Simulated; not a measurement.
C2H6GeOS, SMILES `C=[CH][GeH]([OH])[SH]` at its PBE0-D4/def2-TZVP geometry, where that method's forces vanish. The species carries charge 0 and has multiplicity 1.

```xyz
11

C    -1.7038    0.3287    0.7703
C    -0.5114   -0.1698    1.0733
Ge    1.0215    0.1481   -0.0463
O     0.4146    1.2530   -1.3035
S     1.7938   -1.7198   -0.9768
H    -2.5736    0.1438    1.3944
H    -1.8537    0.9432   -0.1117
H    -0.3825   -0.7843    1.9604
H     2.2462    0.7488    0.6663
H     0.9761    1.2511   -2.0821
H     0.5728   -2.1429   -1.3443
```

Q: What forces (eV/Å) does B3LYP-D4/def2-TZVPP give on these atoms? (An estimate is asked.)

A: Computed: 
```
C1  -0.146  0.052 -0.018
C2  -0.059 -0.070  0.159
Ge3  0.166  0.023  0.246
O4  -0.071  0.165 -0.195
S5   0.070 -0.217 -0.108
H6   0.049  0.018 -0.052
H7  -0.009 -0.047  0.077
H8  -0.006  0.042 -0.061
H9   0.006  0.012  0.012
H10 -0.015  0.042 -0.051
H11  0.016 -0.019 -0.008
```

B3LYP here is the variant with VWN-RPA as its local correlation; programs differ in this.

Wall times of runs on this molecule (11 atoms): PBE0-D4/def2-TZVPP single point, 1.6 s; B3LYP-D4/def2-TZVPP single point, 2.4 s; PBE0-D4/def2-TZVP relaxation, 20 s; PBE0-D4/def2-TZVP vibrational analysis, 85 s. They ran on 4 threads of AMD EPYC 9R45. The hosts were shared, so the times are rough. The program was a development build.
